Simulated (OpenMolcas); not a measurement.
## Setting up CH4FOSi (SMILES [CH2][SiH](O)F) in OpenMolcas

The species is CH4FOSi (8 atoms), meant as a doublet with charge 0. SMILES: `[CH2][SiH](O)F`. Geometry: relaxed at PBE0-D4/def2-TZVP. This is one conformer, not always the lowest.

```
atom    x (Å)    y (Å)    z (Å)
   C  -1.1379   0.5004   0.2127
  Si   0.3683  -0.2753  -0.4832
   O   1.3552  -0.8750   0.6717
   F   1.1145   0.8551  -1.3323
   H  -1.4963   1.4745  -0.1051
   H  -1.7677  -0.0034   0.9398
   H   0.1023  -1.4103  -1.3892
   H   1.5539  -0.3233   1.4298
```

Settings wanted:

```yaml
method: DFT
reference: UKS
relativity: none
symmetry: none
basis_set: def2-SVP
task: gradient
functional: BLYP
nucleus: point
integration_grid: UltraFine
SCF_convergence_threshold: 1e-10
```

Task: Write the OpenMolcas 26.06 input and the command.

Result: This one ran through:

struct.xyz:
```
8

C     -1.137900     0.500400     0.212700
Si     0.368300    -0.275300    -0.483200
O      1.355200    -0.875000     0.671700
F      1.114500     0.855100    -1.332300
H     -1.496300     1.474500    -0.105100
H     -1.767700    -0.003400     0.939800
H      0.102300    -1.410300    -1.389200
H      1.553900    -0.323300     1.429800
```

calc.input:
```
* CH4FOSi Kohn-Sham DFT
&GATEWAY
BasLib=$CurrDir
Coord=struct.xyz
Basis=def2-SVP
Group=NoSym
&SEWARD
GridInput
Grid=UltraFine
End of Grid
&SCF
UHF
Spin=2
KSDFT=BLYP
Thresholds=1e-10 1e-07 1e-07 1e-05
PrOrbitals=0
&ALASKA
```

```bash
$ export MOLCAS_MEM=1860
$ pymolcas calc.input > calc.log
```

(Basis files named in the input come from the Basis Set Exchange and aren't shown.)

Calculated total energy: -504.80359 Eh, largest force 1.634 eV/Å. The shape isn't stationary at this level (largest force 1.6 eV/Å).

Cost: the OpenMolcas run behind this (8 atoms in its input) took 53 s of wall time on one thread of AMD EPYC 7R43 (Zen 3). The host was shared with other jobs, which can slow a run.
